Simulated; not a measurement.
Neutral meitnerium, 109 electrons, occupied as [Hg] 5f14 6p5.5 6d7.5 7s2 (fractional occupations, a model configuration). Method: scalar-relativistic Kohn-Sham, HCTH/407, spin-unpolarised, spherical densities, point nucleus; computed with a radial shooting solver on a logarithmic mesh with Libxc functionals.

Local quantities along the radius. ELF = 1/(1 + alpha^2) is the electron localisation function; alpha = (tau - tau_W)/tau_unif compares the Pauli kinetic energy density with that of the uniform gas; -r V(r) is the screened charge that the Kohn-Sham potential presents (atomic units). tau is taken from the large components.

r (bohr),ELF,alpha,-r V(r)
0.0007585,1.000,0.01416,108.3
0.001061,1.000,0.01849,108.1
0.001473,0.999,0.02514,107.7
0.002062,0.999,0.03679,107.2
0.002862,0.997,0.05808,106.5
0.004005,0.989,0.1038,105.6
0.00556,0.958,0.2092,104.3
0.00778,0.810,0.4844,102.7
0.0108,0.474,1.054,100.5
0.01511,0.336,1.404,97.67
0.02098,0.549,0.9068,94.18
0.02936,0.750,0.5774,89.64
0.04075,0.633,0.7613,84.18
0.05703,0.349,1.365,77.44
0.07917,0.578,0.8552,69.75
0.1108,0.655,0.7264,60.86
0.1538,0.336,1.407,51.43
0.2152,0.648,0.7364,41.52
0.2987,0.575,0.8592,32.28
0.418,0.338,1.401,23.68
0.5803,0.649,0.7359,16.31
0.812,0.478,1.046,10.25
1.127,0.472,1.058,6.167
1.577,0.467,1.069,3.458
2.19,0.435,1.139,1.913
3.064,0.382,1.272,1.042
4.254,0.164,2.259,0.6287
5.952,0.017,7.610,0.5007
8.263,0.000,66.28,0.02814

On this mesh the ELF has minima near r = 0.015, 0.057, 0.15, 0.35 bohr, which separate the shells, and maxima near 0.029 (0.75), 0.094 (0.69), 0.25 (0.70), 0.58 (0.65), 1.3 (0.49).

The calculation behind this took 0.25 s (wall time) on one thread of Intel Xeon Platinum 8488C. The host was shared, so the time is rough.
